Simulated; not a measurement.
Reactions of C₃H₄S (`CC=C=S`).

Computed with an electronic-structure code on PBE0-D4/def2-TZVP structures; ΔE is electronic, products minus reactants. CCSD(T)/CBS is the MP2 limit (def2-TZVPP, def2-QZVPP) plus CCSD(T) − MP2 in def2-TZVPP, frozen cores. This one scheme is used for every species, atoms too. DFT in def2-TZVPP. Open shells (•) are unrestricted, without spin–orbit coupling. Spin–orbit coupling would lower the free atoms: a little for C, S. Bonds to Se are less sure, by a few kJ/mol each and by 10 to 20 or more in all where they break to atoms, as the def2 sets lack core-valence functions. Scalar relativity is left out up to krypton. Each species was taken in one conformer, which may not be the lowest.

```csv
reaction,HF/CBS(def2) (eV),B2PLYP (eV),MP2/CBS(def2) (eV),ωB97M-V (eV),CCSD(T)/CBS(def2) (eV)
`CC=C=S` → `CC#CS`,0.37,0.54,0.43,0.51,0.49
`CC=C=S` → `C=C=CS`,0.52,0.65,0.68,0.56,0.59
`CC=C=S` + `C[SeH]` → dimethyl selenide + `C=C=S`,0.09,0.03,0.01,0.03,0.03
`CC=C=S` → `C#CSC`,0.64,0.77,0.62,0.73,0.69
`CC=C=S` → `CC1=CS1`,1.23,1.25,1.03,1.11,1.10
`CC=C=S` + `C=N` → `C=NC` + `C=C=S`,0.19,0.16,0.21,0.18,0.20
`CC=C=S` → 3 C• + 4 H• + S•,24.22,33.40,34.25,33.75,33.52
`CC=C=S` + NH₃ → `NC=C=S` + CH₄,0.38,0.37,0.46,0.38,0.41
`CC=C=S` → `SC1=CC1`,1.39,1.44,1.26,1.28,1.32
`CC=C=S` → `C=C=S` + `[CH2]` (triplet),3.06,4.46,4.70,4.57,4.56
```

Largest T1 diagnostic: 0.017, for `C=C=S`.

Wall times of runs on species here (3 to 9 atoms): PBE0-D4/def2-TZVPP single point (15 runs), 0.25 to 2.9 s each; PBE0-D4/def2-TZVP vibrational analysis (15 runs), 1.7 s to 1.7 min each. They ran on 2 to 4 threads of various AMD EPYC, Arm Neoverse and Intel Xeon processors (where recorded). Some hosts were shared, so the times are rough. The program was a development build.
